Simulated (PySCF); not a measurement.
## CH7ClGe2O2

CH7ClGe2O2 is a small molecule, neutral, singlet. The structure, one conformer, was relaxed in the gas phase by PBE0-D3(BJ)/def2-SVP. No frequency run checks that it is a minimum.

SMILES: ClC([O][GeH3])[O][GeH3]

```xyz
13

C     0.000   -0.028    1.373
O     0.461   -0.433    0.163
Ge    2.234   -0.632   -0.184
O    -1.295    0.278    1.330
Ge   -1.947    1.085   -0.170
Cl    1.017    1.489    1.919
H     0.208   -0.733    2.196
H     2.900   -1.194    1.079
H     2.217   -1.650   -1.331
H     2.812    0.716   -0.621
H    -3.261    1.678    0.350
H    -2.197    0.014   -1.238
H    -0.959    2.161   -0.632
```
Atoms count from 1 in this order.

Shieldings: GIAO PBE0/pcSseg-1. Shifts are against computed references at the same level: C TMS (σ 184.4 ppm), H TMS (σ 31.27 ppm). Core levels by delta-SCF with SCAN, pcX-2 on the ionised atom and pcseg-1 elsewhere, spin-free X2C (2p3/2 is the spin-free 2p value less a third of a first-order spin-orbit splitting); from the vacuum level, for chosen atoms.

(1) Give the shieldings and core levels atom by atom.

(2) By CAM-B3LYP/def2-SVPD (TDDFT singlets, Tamm-Dancoff triplets, ionisation by delta-SCF), where does absorption start, and what does vertical ionisation take?

## Answers

(1) 
```
      atoms         bonded to  σ (ppm)  δ (ppm)  core level (eV)
         C1  1 Cl + 2 O + 1 H     62.8    121.6        1s 295.01
         O2        1 C + 1 Ge    201.7        -        1s 538.33
        Ge3         1 O + 3 H   1422.4        -                -
         O4        1 C + 1 Ge    195.7        -        1s 538.25
        Ge5         1 O + 3 H   1435.2        -                -
        Cl6               1 C    600.2        -     2p3/2 204.80
         H7               1 C    24.06     7.21                -
  H8 H9 H10              1 Ge    26.18     5.09                -
H11 H12 H13              1 Ge    26.16     5.10                -
```

Values are those of this one static structure, with the three H of a rotating XH3 group averaged; atoms that internal rotation interchanges would show their mean in an NMR spectrum.

(2) The lowest singlet lies at 6.87 eV (f 0.016), the strongest of the first 6 at 7.79 eV (f 0.100), the lowest triplet at 6.18 eV; vertical ionisation takes 10.28 eV.

Shieldings and excitations lack spin-orbit coupling, which matters at and next to atoms heavier than Zn.

The 3 runs behind this took 4.6 min in all, one thread each of Intel Xeon 6975P-C on a shared host, launched as `OMP_NUM_THREADS=1 python cluster_run.py task.json out`.
